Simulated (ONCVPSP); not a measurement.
# Building the ONCV potential for Am (Z = 95) (PBE, scalar-relativistic).

```
Element                 : americium
Generator               : ONCVPSP 4.0.1
Type                    : optimised norm-conserving Vanderbilt (ONCV)
Functional              : PBE
Relativity              : scalar-relativistic
Frozen core             : [Rn] 5f6
Valence charge          : 3
Reference configuration : 6d1 7s1 (charge +1)
Partial waves           : 7s: rc 3.30 bohr, ncon 3, nbas 6, qcut 2 1/bohr, 1 projector; p scattering state at 0.24 Ha: rc 3.65 bohr, ncon 4, nbas 8, qcut 2.5 1/bohr, 2 projectors, debl 3.4 Ha; 6d: rc 4.00 bohr, ncon 4, nbas 9, qcut 4 1/bohr, 2 projectors, debl 3 Ha
Local potential         : polynomial inside 2.10 bohr (lpopt 5, dvloc0 6 Ha)
Core correction         : none
```

In the p channel the program set the typed energies aside and used 0.050, 3.450 Ha.

All-electron outer shells of the reference configuration (PBE, scalar-relativistic, ld1.x):

| shell | level (eV) | outermost node (bohr) | outermost maximum (bohr) |
| --- | --- | --- | --- |
| 5f | -12.33 | 0.41 | 0.95 |
| 7s | -9.74 | 1.63 | 3.15 |
| 6d | -7.87 | 1.00 | 2.22 |

(1) Estimate the cutoffs (Ha) at which the residual kinetic energy of the hardest occupied pseudo-wave falls to 1 and 0.1 mHa per electron.

(2) What does a ghost test show?

(3) Tests: 6d1 7s2; 6d1 7s0; 6d1 7s1.5; 6d2 7s0. Which has the largest error in its energy relative to the reference configuration, and how large is it?

## Answers

(1) 4.8 Ha and 7.0 Ha. The cutoffs count occupied waves only; projector 2 of the p channel, the hardest unoccupied one, needs 20 Ha at the loose tolerance.

(2) No bound ghost flagged; GHOST(+) flagged for p at 102.8 eV.

(3) 6d1 7s0, with +136 meV (all-electron minus pseudo) on +12.64 eV.

Cost: the ONCVPSP run behind this took 7.2 s (wall time) on one thread (processor not recorded).
